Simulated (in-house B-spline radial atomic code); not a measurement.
RPA and G0W0 for the polonium ion Po⁵⁺, [Xe] 4f14 5d10 6s1, highest spin, as one setting changes: the highest l of the empty states. Start: Hartree-Fock. A dash marks a level of low quasi-particle weight. Computed with a B-spline radial code for spherical atoms: all electrons, scalar-relativistic (spin-free one-electron X2C), finite nucleus, each spin shell either full or empty, empty states to the listed l with an (l + 1/2)⁻⁴ tail; G0W0 by contour deformation at full frequency.

Without the two-electron picture change, the correlation of inner shells comes somewhat too large for so heavy an element.

| highest l of the empty states | RPA summed (Eh) | RPA extrapolated (Eh) | G0W0 level (eV) |
| --- | --- | --- | --- |
| 5 | -5.8072 | -6.8514 | 6s up -71.46 |
| 6 | -6.195 | -6.8609 | 6s up -71.44 |
| 7 | -6.4076 | -6.8423 | 6s up -71.43 |
| 8 | ? | ? | ? |
| 9 | -6.6021 | -6.7981 | 6s up -71.42 |
| 10 | ? | ? | ? |
| 11 | -6.6762 | -6.7738 | 6s up -71.42 |

Task: What belongs in the row for 8?

Result: RPA summed (Eh): -6.5295; RPA extrapolated (Eh): -6.8188; G0W0 level (eV): 6s up -71.42.

Task: What belongs in the row for 10?

Result: RPA summed (Eh): -6.6472; RPA extrapolated (Eh): -6.7839; G0W0 level (eV): 6s up -71.42.

Time and hardware: 7 timed runs behind this took 7.8 to 15 s of wall time each (median 12 s), on one thread (processor not recorded).
